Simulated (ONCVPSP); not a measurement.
Pseudopotential generation for Zn (Z = 30): ONCV, PBE, scalar-relativistic.

* Element: zinc (Zn)
* Generator: ONCVPSP 4.0.1
* Type: optimised norm-conserving Vanderbilt (ONCV)
* Functional: PBE
* Relativity: scalar-relativistic
* Frozen core: [Ne] 3s2
* Valence charge: 18
* Reference configuration: 3p6 3d10 4s1.5 (charge +0.5)
* Partial waves: 4s: rc 1.45 bohr, ncon 4, nbas 8, qcut 3.8 1/bohr, 3 projectors, debl 2.8 Ha; 3p: rc 0.80 bohr, ncon 3, nbas 6, qcut 21.1 1/bohr, 2 projectors, debl 3.9 Ha; 3d: rc 1.45 bohr, ncon 4, nbas 9, qcut 12.3 1/bohr, 2 projectors, debl 1.5 Ha
* Local potential: polynomial inside 0.65 bohr (lpopt 2, dvloc0 0 Ha)
* Core correction: none

All-electron outer shells of the reference configuration (PBE, scalar-relativistic, ld1.x):

```tsv
shell	level (eV)	outermost node (bohr)	outermost maximum (bohr)
3s	-133.85	0.28	0.59
3p	-88.02	0.25	0.59
3d	-14.74	–	0.57
4s	-9.84	0.85	2.04
```

Question: Does the generator finish with these settings?

Answer: No. ONCVPSP 4.0.1 stopped with "optimize: ERROR ps0norm > uunorm, code will stop": the continuity conditions at rc already need more norm inside rc than the all-electron wave has, so norm conservation cannot be met. It happened in the s channel.

The ONCVPSP run behind this lasted 0.74 s of wall time on one thread (processor not recorded).
